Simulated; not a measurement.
Program: an electronic-structure code.

Input file:

```yaml
crystal:
  periodic: [false, false, false]
  atoms:
    - { symbol: W, position_ang: [0.357169, -0.236605, -0.09077] }
    - { symbol: H, position_ang: [0.33155, 0.676639, 1.321932] }
    - { symbol: H, position_ang: [1.843452, -0.309248, 0.777815] }
    - { symbol: H, position_ang: [-0.503476, 1.208504, -0.122244] }
    - { symbol: H, position_ang: [-1.089898, -0.180587, 0.76526] }
    - { symbol: H, position_ang: [-0.504558, -1.727917, -0.142214] }
    - { symbol: H, position_ang: [0.465462, 0.569214, -1.610076] }
basis:
  gaussian: { orbitals: def2-SVP }
hamiltonian:
  xc: blyp
neb:
  order_check: false
  images: 9
  f_tol: 0.03
  max_iterations: 8
  final_atoms:
    - { symbol: W, position: [-0.96290365, -0.09955653, -0.94445081] }
    - { symbol: H, position: [2.58879779, 0.26761192, 3.08404265] }
    - { symbol: H, position: [3.12728829, 0.230341, 2.53974966] }
    - { symbol: H, position: [-0.38969451, 1.38986021, -0.30713338] }
    - { symbol: H, position: [-2.62158347, -0.37906779, -0.59176636] }
    - { symbol: H, position: [-0.18345358, -1.46558857, -0.25197807] }
    - { symbol: H, position: [-0.65874985, 0.05639976, -2.62876068] }
  initial_path: idpp
```

Command:

```bash
$ dft run input.yaml --threads 1 --pin off --max-ram 2048MiB --backend cpu --events-out ev --progress --plain --runs-dir out
```

**Question.** What happens when this is run?

**Answer.** The program refused the input.

```
Error: 7 input errors — fix all and re-run
  1. invalid value for `neb.final_atoms`: atom 0 takes position alone, and under basis.gaussian position_ang alone
  2. invalid value for `neb.final_atoms`: atom 1 takes position alone, and under basis.gaussian position_ang alone
  3. invalid value for `neb.final_atoms`: atom 2 takes position alone, and under basis.gaussian position_ang alone
  4. invalid value for `neb.final_atoms`: atom 3 takes position alone, and under basis.gaussian position_ang alone
  5. invalid value for `neb.final_atoms`: atom 4 takes position alone, and under basis.gaussian position_ang alone
  6. invalid value for `neb.final_atoms`: atom 5 takes position alone, and under basis.gaussian position_ang alone
  7. invalid value for `neb.final_atoms`: atom 6 takes position alone, and under basis.gaussian position_ang alone
```

Run time: the BLYP/def2-SVP path search behind this (7 atoms in its input) lasted 0.02 s of wall time on one thread of Arm Neoverse V2. The host was shared, so the time is rough. The program was a development build.
